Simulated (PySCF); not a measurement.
A series of related molecules.

All values: PBE0/pcSseg-1 (PySCF) at GFN2-xTB geometries, gas phase, one conformer each.

(1) Rank by the lowest Hirshfeld charge on any atom, highest value first.
A. `[SiH3]NCCC1=CCO1`
B. `FC(F)CCC1=CCO1`
C. `[SiH3]OCCC1=CCO1`

(2) Rank by the lowest IAO charge on any atom, highest value first.
A. `FC(F)CCC1=CCO1`
B. `[SiH3]OCCC1=CCO1`
C. `[SiH3]NCCC1=CCO1`

## Answers

(1) B (-0.133 e), C (-0.218 e), A (-0.242 e).

(2) A (-0.390 e), B (-0.644 e), C (-0.671 e).

All values together:

| SMILES | formula | μ (D) | HOMO (eV) | LUMO (eV) | lowest IAO charge (e) | highest IAO charge (e) | lowest Hirshfeld charge (e) | highest Hirshfeld charge (e) |
| --- | --- | --- | --- | --- | --- | --- | --- | --- |
| [SiH3]OCCC1=CCO1 | C5H10O2Si | 1.57 | -6.34 | 0.38 | -0.644 (O) | +0.877 (Si) | -0.218 (O) | +0.381 (Si) |
| FCCCC1=CCO1 | C6H9FO | 2.40 | -6.58 | 0.45 | -0.388 (O) | +0.208 (C) | -0.141 (O) | +0.076 (C) |
| FC(F)CCC1=CCO1 | C6H8F2O | 2.98 | -6.63 | 0.39 | -0.390 (O) | +0.448 (C) | -0.133 (O) | +0.145 (C) |
| [SiH3]NCCC1=CCO1 | C5H11NOSi | 0.87 | -6.33 | 0.53 | -0.671 (N) | +0.743 (Si) | -0.242 (N) | +0.344 (Si) |

Conformers: `[SiH3:1][O:2][CH2:3][CH2:4][C:5]1=[CH:6][CH2:7][O:8]1` with Si1–O2–C3–C4 151°, O2–C3–C4–C5 -68°, C3–C4–C5–C6 1°; `[F:1][CH2:2][CH2:3][CH2:4][C:5]1=[CH:6][CH2:7][O:8]1` with F1–C2–C3–C4 179°, C2–C3–C4–C5 -65°, C3–C4–C5–C6 -96°; `[F:1][CH:2]([F:3])[CH2:4][CH2:5][C:6]1=[CH:7][CH2:8][O:9]1` with F1–C2–C4–C5 -63°, C2–C4–C5–C6 -67°, C4–C5–C6–C7 171°; `[SiH3:1][NH:2][CH2:3][CH2:4][C:5]1=[CH:6][CH2:7][O:8]1` with Si1–N2–C3–C4 81°, N2–C3–C4–C5 180°, C3–C4–C5–C6 106°.

Time and hardware: 4 timed runs behind this (PBE0/pcSseg-1 NMR shielding; inputs of 17 to 19 atoms) took 58 to 69 s of wall time each, on one thread of Arm Neoverse N1. The hosts were shared with other jobs, which can slow a run.
